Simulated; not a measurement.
Computed with an electronic-structure code on PBE0-D4/def2-TZVP structures; ΔE is electronic, products minus reactants. CCSD(T)/CBS adds triple-zeta CCSD(T) − MP2 to the extrapolated MP2 energy (def2 sets, frozen cores). This one scheme is used for every species. Functionals use def2-TZVPP. One conformer a species, not always the lowest.

Consider the hydrogenolysis of a C–N bond: `N/C=N/[SiH2]N` + H₂ → `C=N[SiH2]N` + NH₃.

CCSD(T)/CBS gives -0.05 eV.

Another level gave +0.01 eV. Which?
A. PBE0/def2-TZVPP
B. CCSD(T)/def2-TZVPP
C. B2PLYP/def2-TZVPP
D. r2SCAN/def2-TZVPP

C. B2PLYP 0.01, r2SCAN 0.15, CCSD(T)/def2-TZVPP -0.06, PBE0 0.08 eV.

Largest T1 diagnostic among the species: 0.013.

In def2-TZVPP, CCSD(T) changes the Hartree–Fock value by +0.10 eV (the triples alone add +0.05 eV) and MP2 changes it by +0.19 eV. From PBE to PBE0 (25 % exact exchange), in def2-TZVPP and without D4, ΔE moves by −0.05 eV.

CCSD(T)/CBS has its own doubt, a few kJ/mol and more with outer-core shells, so smaller differences from it don't rank the levels.

Wall-clock times of runs on species here: CCSD(T)/def2-TZVPP single point (4 runs), 0.1 s to 3 min each. They ran on 2 to 4 threads of various AMD EPYC, Arm Neoverse and Intel Xeon processors (where recorded). Some shared hosts; development build.
